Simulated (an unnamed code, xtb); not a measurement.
One start, two levels: H6S2Si2 (intended: SMILES [SiH3][SiH](S)S), torsions set: H5-Si1-Si2-S3 = 180 deg, S4-Si2-S3-H9 = 60 deg, S3-Si2-S4-H10 = 60 deg.

```xyz
10

Si     0.9039    -1.3661     0.0053
Si    -0.1781     0.5257    -0.4793
S     -2.2841     0.2369    -0.1830
S      0.5190     2.0941     0.8093
H      2.3467    -1.1688    -0.1975
H      0.4237    -2.4375    -0.8799
H      0.6456    -1.7310     1.4059
H      0.0757     0.8913    -1.8806
H     -2.5721     1.5608    -0.5637
H      0.1195     1.3947     1.9633
```
Charge 0, spin multiplicity 1.

With GFN2-xTB in xtb the first stationary point (minimum) lies 28.83 kJ/mol below the start; the intended bonds are there; point group C1.

Problem. What does B3LYP (VWN5)-D3(BJ)/def2-TZVP, restricted as run in the unnamed code give from the same start?

Solution. The same connectivity: the first stationary point (minimum) lies 20.75 kJ/mol below the start; the intended bonds are there; point group C1.
Bond lengths (Å): Si1–Si2 2.342, Si1–H5 1.482, Si1–H6 1.483, Si1–H7 1.483, Si2–S3 2.152, Si2–S4 2.153, Si2–H8 1.481, S3–H9 1.345, S4–H10 1.345; angles (°): Si2–Si1–H5 109.0, Si2–Si1–H6 111.4, Si2–Si1–H7 108.5, H5–Si1–H6 109.5, H5–Si1–H7 109.3, H6–Si1–H7 109.2, Si1–Si2–S3 106.0, Si1–Si2–S4 111.2, Si1–Si2–H8 112.8, S3–Si2–S4 113.5, S3–Si2–H8 111.3, S4–Si2–H8 102.3, Si2–S3–H9 95.4, Si2–S4–H10 95.1.  Bonds are judged by distance (1.2 times the sum of covalent radii, 1.32 for bridging hydrogen, 1.5 where pieces are held stiffly; atoms across a flat four-ring of two O, N, S or halogen bridges, and doubly bridged s-block atoms, are not joined).
